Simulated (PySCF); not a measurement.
CH$_{3}$NO, charge -1, doublet, geometry from GFN2-xTB (a state made from the parent by changing its charge; the spin is typed, not shown lowest) (in this run its highest filled SCF level lies above zero, so its values depend strongly on the basis, on diffuse functions most of all); B3LYP/6-311G** run with PySCF.

A correct input:

Input for PySCF:
```python
from pyscf import gto, scf, dft

mol = gto.Mole()
mol.atom = '''
N 
C  1 1.483567
O  2 1.302856 1 119.983179
H  1 1.035082 2 110.883172 3 -76.564134
H  1 1.020858 4 104.695105 2 -113.039218
H  2 1.120674 3 118.686480 1 -136.355720
'''
mol.basis = '6-311g**'
mol.charge = -1
mol.spin = 1
mol.verbose = 3
mol.build()

mf = dft.UKS(mol)
mf.xc = 'b3lyp'
mf.kernel()
mf.analyze()
```

It converges to -169.86880 Eh.

Edit:
```diff
 mol.basis = '6-311g**'
-mol.charge = -1
+mol.charge = 0
 mol.spin = 1
```

Problem. What does the program do after this edit?

Solution. The charge was typed as 0. The run stops with an error: `RuntimeError: Electron number 24 and spin 1 are not consistent`.

Edit:
```diff
 mf.xc = 'b3lyp'
+mf.grids.level = 0
 mf.kernel()
```

Problem. What does the program do after this edit?

Solution. grids.level = 0 is too coarse. The run ends without an error, but with the wrong result: -169.86689 Eh against -169.86880 Eh for the correct input (1.20 kcal/mol). Signs: electrons on the grid 25.002 in place of 25.000.

Edit:
```diff
 mf.xc = 'b3lyp'
+mf.disp = 'd3-bj'
 mf.kernel()
```

Problem. What happens when this is run?

Solution. The dispersion key is misspelt. The run stops with an error: `ValueError: Unknown dispersion version d3-bj.`.

Edit:
```diff
 mf = dft.UKS(mol)
-mf.xc = 'b3lyp'
+mf0 = mf
+mf = mf0.density_fit(auxbasis='def2-universal-jkfit')
+mf0.xc = 'b3lyp'
 mf.kernel()
```

Problem. Predict the outcome of the edited job.

Solution. xc was set on the first object after density_fit() had made a second one. The run ends without an error, but with the wrong result: -168.51992 Eh against -169.86880 Eh for the correct input (846.4 kcal/mol). Signs: functional in use LDA,VWN in place of b3lyp.
